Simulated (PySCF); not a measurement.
All of these have the formula C3H9NSi. Computed with TDDFT wB97X-D/def2-SVPD, vertical, gas phase, core orbitals frozen in the response (PySCF 2.14.0, density-fitted response routines). Geometries: GFN2-xTB; one conformer of each isolated species. Triplets are in the Tamm–Dancoff approximation.

A. `C=C(C)[SiH2]N`
B. `C=CCN[SiH3]`
C. `CC(C)=N[SiH3]`

Lowest singlet levels (six at most, fewer where fewer were computed) with oscillator strengths:

1. 198 nm (f 0.009); 181 nm (f 0.019); 178 nm (f 0.241); 170 nm (f 0.028); 166 nm (f 0.024); 163 nm (f 0.016); T1 4.39 eV
2. 282 nm (f 0.000); 198 nm (f 0.032); 170 nm (f 0.058); 168 nm (f 0.001); 162 nm (f 0.186); 162 nm (f 0.416); T1 3.92 eV
3. 206 nm (f 0.036); 186 nm (f 0.029); 170 nm (f 0.017); 166 nm (f 0.011); 162 nm (f 0.158); 162 nm (f 0.328); T1 4.64 eV

Question: Match each spectrum to its molecule.

Answer: 1 = A, 2 = C, 3 = B.
- A: S1 at 6.27 eV, HOMO→LUMO (75%), HOMO-1→LUMO (11%); Löwdin shares by element: HOMO nitrogen 45%, silicon 13%, hydrogen 10% or more, carbon 8% or more (atoms not listed hold the other 24%); LUMO carbon 49% or more, silicon 18%, nitrogen 5% (atoms not listed hold the other 28%); HOMO -9.20 and LUMO 1.57 eV.
- B: S1 at 6.01 eV, HOMO→LUMO (88%); Löwdin shares by element: HOMO nitrogen 53%, silicon 10%, carbon 9% or more, hydrogen 6% or more (atoms not listed hold the other 22%); LUMO carbon 47%, silicon 17% (atoms not listed hold the other 36%); HOMO -8.71 and LUMO 1.79 eV.
- C: S1 at 4.40 eV, HOMO→LUMO (97%); Löwdin shares by element: HOMO nitrogen 56%, carbon 17% or more, silicon 11% (atoms not listed hold the other 16%); LUMO carbon 40% or more, nitrogen 28%, silicon 9% (atoms not listed hold the other 23%); HOMO -8.52 and LUMO 1.50 eV.

Time and hardware: 3 timed runs behind this (TDDFT wB97X-D/def2-SVPD; inputs of 14 atoms) took 41 to 60 s of wall time each, on one thread of Arm Neoverse N1 or Intel Xeon at 2.5 GHz. The hosts were shared with other jobs, which can slow a run.
